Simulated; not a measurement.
Consider the cleavage of the Si–Al bond: `[SiH3]C[O][AlH][SiH3]` + `B[SiH](O)[SiH3]` → `B[SiH]([SiH3])O[SiH3]` + `[AlH2][O]C[SiH3]`.

Isolated molecules relaxed with PBE0-D4/def2-TZVP; ΔE leaves out vibrations. CBS: MP2 limit from def2 TZ/QZ plus the TZ coupled-cluster correction, frozen cores. DFT in def2-TZVPP. One conformer a species, not always the lowest.

`[SiH3]C[O][AlH][SiH3]`:

```xyz
14

Si    1.710    1.182   -0.913
C     0.374    1.504    0.385
O     0.417    0.499    1.370
Al   -0.307   -1.025    1.521
Si   -1.848   -1.764   -0.242
H     1.651    2.188   -2.009
H     3.058    1.208   -0.289
H     1.473   -0.177   -1.479
H    -0.606    1.554   -0.110
H     0.531    2.480    0.860
H     0.103   -1.838    2.814
H    -3.139   -2.257    0.319
H    -2.164   -0.669   -1.203
H    -1.253   -2.885   -1.025
```

`B[SiH](O)[SiH3]`:

```xyz
11

B     0.485   -0.983   -1.681
Si   -0.173   -0.763    0.178
O    -1.796   -1.077    0.315
Si    0.328    1.477    0.741
H    -0.236   -1.086   -2.629
H     1.664   -0.921   -1.875
H     0.611   -1.600    1.139
H    -2.194   -0.958    1.178
H    -0.186    2.433   -0.278
H    -0.304    1.817    2.047
H     1.800    1.660    0.865
```

`B[SiH]([SiH3])O[SiH3]`:

```xyz
14

B    -1.684   -0.287    1.909
Si   -0.151    0.298    0.790
Si   -1.108    1.305   -1.121
O     0.871   -0.919    0.355
Si    2.149   -1.285   -0.596
H    -1.981   -1.431    2.081
H    -2.398    0.556    2.373
H     0.631    1.372    1.474
H    -1.875    2.512   -0.711
H    -2.029    0.372   -1.826
H    -0.039    1.714   -2.073
H     2.486   -2.714   -0.389
H     1.808   -1.054   -2.025
H     3.319   -0.439   -0.240
```

`[AlH2][O]C[SiH3]`:

```xyz
11

Al   -0.007   -2.280    0.534
O    -0.673   -0.734    0.376
C    -0.193    0.561    0.644
Si    0.070    1.494   -0.980
H     1.444   -2.415    1.156
H    -0.909   -3.476    0.043
H    -0.921    1.099    1.264
H     0.748    0.545    1.214
H     0.597    2.861   -0.712
H     1.054    0.746   -1.810
H    -1.209    1.599   -1.729
```

Is it downhill or uphill in electronic energy at CCSD(T)/CBS, and by how much? (Best estimate.)

The calculation gave: Downhill: ΔE = -96.7 kJ/mol.

What do these levels give: PBE0-D4, ωB97X-V, r2SCAN, CCSD(T)/def2-TZVPP, HF/CBS(def2), MP2/CBS(def2)? (An estimate is asked.)

The calculation gave: PBE0-D4 -78.0, ωB97X-V -95.4, r2SCAN -88.3, CCSD(T)/def2-TZVPP -96.0, HF/CBS(def2) -129.3, MP2/CBS(def2) -106.2 kJ/mol.

Largest T1 diagnostic among the species: 0.014.

From PBE to PBE0 (25 % exact exchange), in def2-TZVPP and without D4, ΔE moves by −9.9 kJ/mol. In def2-TZVPP, CCSD(T) changes the Hartree–Fock value by +30.1 kJ/mol (the triples alone add +4.1 kJ/mol) and MP2 changes it by +20.6 kJ/mol.

Wall-clock times of runs on species here (11 to 14 atoms): PBE0-D4/def2-TZVPP single point (4 runs), 3.6 to 5.5 s each on 2 to 4 threads; wB97X-V/def2-TZVPP single point (4 runs), 11 to 14 s each on 2 to 4 threads; PBE0-D4/def2-TZVP relaxation (4 runs), 35 s to 1.9 min each on 2 to 4 threads; PBE0-D4/def2-TZVP vibrational analysis (2 runs), 2.7 to 3.6 min each on 2 threads; CCSD(T)/def2-TZVPP single point (4 runs), 8.5 to 18 min each on 2 to 4 threads. They ran on various Arm Neoverse and Intel Xeon processors. The hosts were shared with other jobs. The program was a development build.
